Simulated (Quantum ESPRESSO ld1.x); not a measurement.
Results of a calculation; reference values are marked as such.
Excited configurations of Ra I: one electron is placed in a higher orbital outside [Rn] 7s1. The ground configuration is [Rn] 7s2. Code: ld1.x of Quantum ESPRESSO 7.5. Model: scalar-relativistic Kohn-Sham, LDA (Slater exchange, Perdew-Wang correlation), spin-polarised, spherical densities, point nucleus; open shells are filled with parallel spins first. Excitation = E - E(ground); binding = E(ion) - E, where the ion is the core of charge +1; n* = 1/sqrt(2 binding) in atomic units, and the quantum defect is n - n*.

outer orbital	excitation (eV)	binding (eV)	n*	quantum defect
5f	4.405	1.091	3.531	1.469
6d	1.647	3.850	1.880	4.120
6f	4.591	0.905	3.877	2.123
7p	2.107	3.389	2.004	4.996
7d	4.025	1.471	3.041	3.959
7f	4.864	0.632	4.640	2.360

The Delta-SCF ionisation energy is 5.496 eV (NIST Atomic Spectra Database: 5.278 eV, measured). Self-interaction in the functional shifts the binding energies and quantum defects, so they are the method's values and not measured ones.

Beside tabulated values, note that scalar-relativistic runs lack spin-orbit coupling.

Timing: 8 timed runs behind this took 1.4 to 4 s of wall time each (median 2.3 s), on one thread (processor not recorded).
